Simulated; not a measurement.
# Relaxing a trial structure of CH3ClFInSn

The starting geometry of this gas-phase singlet was optimised with GFN2-xTB.

```yaml
atoms:
  - { symbol: C, position_ang: [-1.7560, -0.6795, -1.0367] }
  - { symbol: Cl, position_ang: [-0.3134, -0.7734, 2.0956] }
  - { symbol: F, position_ang: [-2.2147, -3.0539, 1.2835] }
  - { symbol: In, position_ang: [-0.0128, -3.4856, 2.0640] }
  - { symbol: Sn, position_ang: [-2.6052, -0.7207, 1.0627] }
  - { symbol: H, position_ang: [-2.5314, -0.7346, -1.8044] }
  - { symbol: H, position_ang: [-1.0817, -1.5278, -1.1784] }
  - { symbol: H, position_ang: [-1.1833, 0.2368, -1.2052] }
```

Where would you expect an optimisation with PBE0-D3(BJ)/def2-SVP to take it?

It keeps its bonds. Distances that change by over a tenth: F3–Sn5 (2.38 → 2.14 Å).

The energy falls by 0.38 eV over 20 steps:

```
step  E − E(last) (eV)
   1             0.378
   3             0.027
   5             0.001
   7             0.001
   9             0.000
  12             0.000
  14             0.000
  16             0.000
  18             0.000
  20             0.000
```

Final geometry (Å):

| atom | x (Å) | y (Å) | z (Å) |
| --- | --- | --- | --- |
| C | -1.7534 | -0.7577 | -0.9757 |
| Cl | -0.2960 | -0.6371 | 2.1164 |
| F | -2.1349 | -2.9162 | 1.1819 |
| In | -0.0771 | -3.3416 | 1.8921 |
| Sn | -2.6673 | -0.8528 | 1.0266 |
| H | -2.5196 | -0.6364 | -1.7581 |
| H | -1.1968 | -1.6879 | -1.1703 |
| H | -1.0533 | 0.0908 | -1.0317 |

Frequencies at the end are all real (lowest 36 cm⁻¹). Atoms past krypton carry core potentials, without spin–orbit terms. Run with an electronic-structure code, 87 s on 2 threads of Intel(R) Xeon(R) Processor @ 2.70GHz, on a shared host.
